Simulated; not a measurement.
Compare A (`NB([SiH3])C[SiH3]`) with its isomer B (`BN([SiH3])[SiH2]C`).

Isolated molecules relaxed with PBE0-D4/def2-TZVP; ΔE leaves out vibrations. CCSD(T)/CBS adds triple-zeta CCSD(T) − MP2 to the extrapolated MP2 energy (def2 sets, frozen cores). Functionals use def2-TZVPP. B3LYP here is the variant with VWN-RPA as its local correlation; programs differ in this. One conformer a species, not always the lowest.

A:

Z-matrix (Å, degrees):
```
Si
B 1 2.027
H 1 1.491 2 112.1
H 1 1.493 2 110.8 3 119.1
H 1 1.494 2 112.1 3 -121.0
C 2 1.569 1 121.6 3 -54.3
N 2 1.394 1 118.2 3 124.1
Si 6 1.879 2 110.6 1 88.8
H 6 1.097 2 112.4 1 -152.0
H 6 1.094 2 112.3 1 -30.3
H 7 1.006 2 123.5 1 -0.8
H 7 1.009 2 123.2 1 179.8
H 8 1.487 6 111.0 2 -55.3
H 8 1.489 6 111.0 2 -175.8
H 8 1.489 6 110.0 2 64.5
```

B:

```xyz
15

B    -1.163   -1.457   -0.098
N    -0.532   -0.261   -0.485
Si   -1.396    1.034   -1.284
Si    1.185   -0.082   -0.132
C     1.480    0.122    1.693
H    -0.514   -2.315    0.442
H    -2.333   -1.623   -0.298
H    -0.884    1.222   -2.666
H    -2.838    0.699   -1.317
H    -1.184    2.304   -0.540
H     1.916   -1.262   -0.658
H     1.637    1.131   -0.870
H     0.954    0.999    2.076
H     1.126   -0.756    2.239
H     2.546    0.245    1.899
```

Q: Which is lower in electronic energy at CCSD(T)/CBS, and by how much? (An estimate is asked.)

A: Computed: B, by 94.4 kJ/mol.

Q: Give E(B) − E(A) in kJ/mol with CCSD/def2-TZVPP, ωB97M-V, r2SCAN-D4, B3LYP, CCSD(T)/def2-TZVPP, PBE0-D4, PBE-D4. (Best estimate.)

A: Computed: CCSD/def2-TZVPP -95.1, ωB97M-V -92.8, r2SCAN-D4 -82.4, B3LYP -86.9, CCSD(T)/def2-TZVPP -92.3, PBE0-D4 -72.9, PBE-D4 -63.6. None reverses the order clearly.

Largest T1 diagnostic: 0.013.

In def2-TZVPP, CCSD(T) changes the Hartree–Fock value by +23.1 kJ/mol (the triples alone add +2.7 kJ/mol) and MP2 changes it by +13.8 kJ/mol. From PBE to PBE0 (25 % exact exchange), in def2-TZVPP and without D4, E(B) − E(A) moves by −9.7 kJ/mol.

Wall-clock times of runs on species here (15 atoms): PBE0-D4/def2-TZVPP single point (2 runs), 1.8 to 3 s each on 2 to 4 threads, plus one NVIDIA H100 GPU for one of the runs; CCSD(T)/def2-TZVPP single point (2 runs), 5.5 s to 4 min each on 2 to 4 threads, plus one NVIDIA H100 GPU for one of the runs. They ran on AMD EPYC 7R13 or AMD EPYC 9R45. The hosts and some GPUs were shared with other jobs. The program was a development build.
